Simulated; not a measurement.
Molecule: C₄H₁₃NSi, charge 0, multiplicity 1. SMILES: CC(C)(C)N[SiH3]
Coordinates optimised at B3LYP-D3(BJ)/def2-TZVP:
```
C
N 1 1.4710
H 2 1.0095 1 112.15
C 1 1.5300 2 109.01 3 168.90
H 4 1.0905 1 110.82 2 -58.29
H 4 1.0905 5 108.55 1 121.18
H 4 1.0928 5 108.34 6 116.29
C 1 1.5313 2 108.26 3 49.80
H 8 1.0906 1 110.42 2 59.86
H 8 1.0916 9 108.75 1 -122.06
H 8 1.0930 9 108.17 10 -116.78
C 1 1.5364 2 110.56 3 -70.46
H 12 1.0911 1 110.53 2 -60.03
H 12 1.0921 13 108.02 1 -120.89
H 12 1.0924 13 108.33 14 -116.84
Si 2 1.7211 3 115.55 1 -158.28
H 16 1.4815 2 105.72 3 -16.18
H 16 1.4826 17 109.51 2 120.96
H 16 1.4896 17 108.63 18 115.63
```

Computed values are from the program. Cores are frozen in the correlated levels unless marked. UHF or UKS for open shells. Spin-orbit coupling is left out. Non-relativistic. CBS(X,Y): correlation extrapolated as X^-3; Hartree-Fock from the larger set. [CCSD(T)-MP2]/basis is that difference in the basis named.

### Question
What is the T1 diagnostic at CCSD/aug-cc-pV(T+d)Z?

### Answer
0.010.

### Question
What is the dipole moment at CCSD(T)/aug-cc-pV(D+d)Z?

### Answer
1.34 D.

### Question
What is the atomisation energy De at RI-MP2/CBS(aug-cc-pV(T+d)Z,aug-cc-pV(Q+d)Z)+[CCSD(T)-MP2]/aug-cc-pV(T+d)Z?

### Answer
1694.1 kcal/mol.

### Question
What is the total energy at RI-MP2/CBS(aug-cc-pV(T+d)Z,aug-cc-pV(Q+d)Z)+[CCSD(T)-MP2]/aug-cc-pV(T+d)Z?

### Answer
-503.8391 Eh.
